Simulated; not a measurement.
Values are calculated unless marked as measured or tabulated.
All-electron atom: Zn IV in [Ne] 3s2 3p4 3d9 4d2 (not the ground configuration). Code: a radial shooting solver on a logarithmic mesh with Libxc functionals. Model: scalar-relativistic Kohn-Sham, exchange-only r2SCAN, spin-polarised, spherical densities, finite nucleus; open shells are filled with parallel spins first; meta-GGA in the generalised Kohn-Sham scheme; Fermi nuclear charge, rms radius 3.9283 fm.

Normalised radial functions P(r) = r R(r), r in bohr:

r,3s up,3p up,4d up
0.001921,0.0779,0.0014,0.0000
0.002521,0.0997,0.0023,0.0000
0.003309,0.1269,0.0037,0.0000
0.004343,0.1601,0.0062,0.0000
0.005701,0.2000,0.0103,0.0000
0.007543,0.2477,0.0172,0.0000
0.009901,0.2990,0.0281,0.0001
0.013,0.3513,0.0457,0.0002
0.01706,0.3973,0.0733,0.0005
0.02239,0.4252,0.1155,0.0010
0.02939,0.4175,0.1777,0.0021
0.03858,0.3527,0.2647,0.0043
0.05063,0.2100,0.3776,0.0086
0.06646,-0.0188,0.5084,0.0168
0.08724,-0.3113,0.6317,0.0316
0.1145,-0.5940,0.6980,0.0566
0.1515,-0.7422,0.6331,0.0968
0.1989,-0.6060,0.3732,0.1510
0.261,-0.1349,-0.0903,0.2149
0.3426,0.5537,-0.6622,0.2736
0.4497,1.1611,-1.1400,0.3009
0.5903,1.3802,-1.3144,0.2661
0.7748,1.1455,-1.1284,0.1484
1.017,0.6823,-0.7300,-0.0475
1.335,0.2817,-0.3448,-0.2936
1.752,0.0753,-0.1122,-0.5320
2.318,0.0112,-0.0220,-0.6610
3.043,0.0009,-0.0026,-0.6038
3.994,0.0000,-0.0001,-0.3922
5.243,0.0000,0.0000,-0.1673
6.882,0.0000,0.0000,-0.0422
9.033,0.0000,0.0000,-0.0055

3s up: eigenvalue -206.99 eV, 2 radial nodes at r = 0.0652, 0.276 bohr, <r> = 0.663 bohr, 90 % of the charge inside 0.985 bohr. 3p up: eigenvalue -158.47 eV, 1 radial node at r = 0.249 bohr, <r> = 0.683 bohr, 90 % of the charge inside 1.04 bohr. 4d up: eigenvalue -20.876 eV, 1 radial node at r = 0.959 bohr, <r> = 2.77 bohr, 90 % of the charge inside 4.08 bohr.

The calculation behind this needed 0.17 s (wall time) on one thread (processor not recorded).
